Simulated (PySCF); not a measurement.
Compound: C5H4OS.
Z-matrix (Å and degrees, PBE0-D3(BJ)/def2-SVP geometry), rows numbered from 1:
```
O 
C   1  1.2061
C   2  1.4714  1  124.64
C   3  1.4286  2  124.91  1   179.43
C   4  1.3671  3  112.39  2  -179.85
S   5  1.7220  4  111.35  3     0.00
C   3  1.3794  2  122.79  1    -0.40
H   2  1.1203  1  120.96  3  -179.99
H   4  1.0914  3  123.90  2     0.12
H   5  1.0891  4  128.43  3   179.95
H   7  1.0894  3  126.39  2    -0.15
```

NICS is the negative of the GIAO shielding at a point without a nucleus: at the ring centre (0) and 1 Å above and below it (1); zz is the component along the ring normal. Level: GIAO PBE0/pcSseg-1 (PySCF, non-relativistic, gas phase) on the PBE0-D3(BJ)/def2-SVP geometry, one conformer.

Ring bond lengths (Å), with Mayer bond orders in brackets: C3–C4 1.429 (1.21), C4–C5 1.367 (1.58), C5–S6 1.722 (1.17), S6–C7 1.702 (1.24), C7–C3 1.379 (1.49).

Q: What do the NICS probes read (ppm)?

A: 
| ring | type | NICS(0) | NICS(1), two faces | NICS(1)zz, two faces | rms pucker (Å) | centre to ring atoms, mean (Å) |
| --- | --- | --- | --- | --- | --- | --- |
| C3–C4–C5–S6–C7 | 5-membered ring with S; formal bonds all aromatic | -12.4 | -11.6 / -11.6 | -27.0 / -27.0 | 0.00 | 1.29 |

Q: What can be read from them?

A: 
- C3–C4–C5–S6–C7: mean NICS(1)zz -27.0 ppm, shielded. For a flat ring without four-coordinate atoms the NICS criterion counts such a value as aromatic.

Q: What does the geometric index give? HOMA = 1 − mean of α(R − Ropt)² over the ring bonds, with Krygowski's 1993 parameters (CC: Ropt 1.388 Å, α 257.7 Å⁻²; CS: Ropt 1.677 Å, α 94.09 Å⁻²).

A: 
- C3–C4–C5–S6–C7: HOMA 0.84; the largest term is that of C3–C4, α(R − Ropt)² = 0.43. The geometric and the magnetic index point the same way.

Q: What field does 7.05 T along the ring normal induce along that normal at the first NICS(1) probe listed for ring C3–C4–C5–S6–C7, 1 Å off the ring?

A: NICSzz × B0 = -27.0 ppm × 7.05 T = -190 μT, against the applied field.

Q: Give the inner angles of the rings and the Hirshfeld charges of the ring atoms.

A: 
- C3–C4–C5–S6–C7: C3 112.3° (-0.044 e), C4 112.4° (-0.066 e), C5 111.4° (-0.081 e), S6 92.5° (+0.138 e), C7 111.5° (-0.060 e); sum 540.0° against 540° for a flat convex ring.

Q: How shielded are the nuclei of the rings and their hydrogens (means over atoms taken as equivalent)?

A: 
```
atoms                        environment  σ isotropic (ppm)  principal values of the symmetric part, first atom (ppm)
   C3        substituted aromatic carbon               38.4                                        -33.2, 23.8, 124.6
   C4                 aromatic CH carbon               50.8                                        -32.7, 31.9, 153.3
   C5  aromatic CH next to a ring sulfur               50.5                                        -38.9, 48.6, 141.7
   S6              thiophene-type sulfur              253.8                                       118.7, 246.3, 396.4
   C7  aromatic CH next to a ring sulfur               44.5                                        -47.5, 28.1, 152.9
   H9                  aromatic hydrogen              23.83                                          21.4, 23.5, 26.6
  H10                  aromatic hydrogen              24.06                                          21.1, 24.4, 26.7
  H11                  aromatic hydrogen              23.00                                          19.7, 23.1, 26.2
```

Q: How do the values depend on the level or the medium?

A: 
```
             level  NICS(0), C3–C4–C5–S6–C7  mean NICS(1)zz, C3–C4–C5–S6–C7
PBE0/pcSseg-1, gas                    -12.4                           -27.0
WP04/pcSseg-2, gas                    -12.3                           -25.5
```

The geometry is the same throughout.

Wall times with 11 atoms in the input: PBE0/pcSseg-1 NMR shielding, 22 s; WP04/pcSseg-2 NMR shielding, 82 s. They ran on one thread (processor not recorded). The times give a sense of scale, and aren't a controlled comparison.
